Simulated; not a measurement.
Reactions of CH7FOSi2, SMILES `FC([SiH3])O[SiH3]`.

Gas-phase electronic energies from the program, PBE0-D4/def2-TZVP geometries. CBS: MP2 limit from def2 TZ/QZ plus the TZ coupled-cluster correction, frozen cores. This one scheme is used for every species. DFT in def2-TZVPP. Elements past krypton have def2 core potentials. For Sn outer-core shells are correlated without core-valence functions, which leaves a few kJ/mol of doubt a bond. Each species was taken in one conformer, which may not be the lowest.

| reaction | ωB97X-V (kcal/mol) | MP2/CBS(def2) (kcal/mol) | PBE0-D4 (kcal/mol) | PBE-D4 (kcal/mol) |
| --- | --- | --- | --- | --- |
| `FC([SiH3])O[SiH3]` + `[SnH4]` → `F[CH]([SiH3])[SnH3]` + silanol | -4.5 | -10.6 | -5.9 | -6.2 |
| `FC([SiH3])O[SiH3]` + `O[SiH2]S` → `O[SiH2]S[SiH3]` + `OC(F)[SiH3]` | 5.0 | 4.0 | 2.3 | 1.8 |
| `FC([SiH3])O[SiH3]` + `O[Si]1(Cl)CO1` → `[SiH3]O[Si]1(Cl)CO1` + `OC(F)[SiH3]` | -4.7 | -4.9 | -4.9 | -4.2 |
| `FC([SiH3])O[SiH3]` + `CO[SiH2]N` → `CO[SiH](N)[SiH3]` + `FCO[SiH3]` | -5.6 | -4.6 | -8.0 | -8.0 |

Problem. Give the CCSD(T)/CBS values in the same order. (Estimate.)

Solution. The program gave: -8.6, 4.7, -5.0, -5.4 kcal/mol.

Largest T1 diagnostic: 0.013, for `[SnH4]`.

Wall times of runs on species here: PBE0-D4/def2-TZVP vibrational analysis (7 runs), 22 s to 6.5 min each. They ran on 2 to 4 threads of various AMD EPYC and Arm Neoverse processors (where recorded). Some shared hosts; development build.
